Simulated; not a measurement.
All-electron atom: Md3+ in [Hg] 5f12 6p5 6f1 (not the ground configuration).

Calculated with a radial shooting solver on a logarithmic mesh with Libxc functionals: scalar-relativistic Kohn-Sham, HCTH/407, spin-unpolarised, spherical densities, finite nucleus; Fermi nuclear charge, rms radius 5.89 fm (estimated from 0.836 A^(1/3) + 0.57 fm).

Energy parts (hartree):
| part | energy |
|---|---|
| total | -35622.2257 |
| kinetic | 43755.1876 |
| electron-nucleus | -91762.1162 |
| Hartree | 12962.1043 |
| exchange-correlation | -577.4014 |

Orbitals (lengths in bohr, moments of r in powers of bohr; r(max) is where P^2 peaks):
orbital	occ.	eigenvalue (hartree)	<r>	<r^2>	r(max)
1s	2	-5373.111	0.01181	0.0001989	0.006779
2s	2	-1044.409	0.04951	0.002932	0.04156
2p	6	-836.2674	0.04750	0.002774	0.03660
3s	2	-272.4994	0.1281	0.01883	0.1185
3p	6	-215.9043	0.1346	0.02104	0.1237
3d	10	-173.7034	0.1230	0.01768	0.1016
4s	2	-74.09320	0.2747	0.08514	0.2626
4p	6	-55.66399	0.3001	0.1022	0.2854
4d	10	-39.57440	0.3098	0.1103	0.2877
4f	14	-23.39341	0.2989	0.1037	0.2453
5s	2	-18.19223	0.5554	0.3449	0.5327
5p	6	-12.25141	0.6310	0.4468	0.5976
5d	10	-6.70373	0.7265	0.5991	0.6648
6s	2	-3.67728	1.204	1.617	1.109
6p	5	-2.25056	1.491	2.489	1.340
5f	12	-1.63785	1.007	1.213	0.7954
6f	1	-0.42778	4.422	21.97	3.906

The highest occupied level is 6f at -11.641 eV. The electron density at the nucleus is 1.495e+07 e/bohr^3 (large components only). The density falls to 0.001 e/bohr^3 at r = 4.51 bohr.

Timing: the run behind this needed 0.2 s of wall time on one thread (processor not recorded).
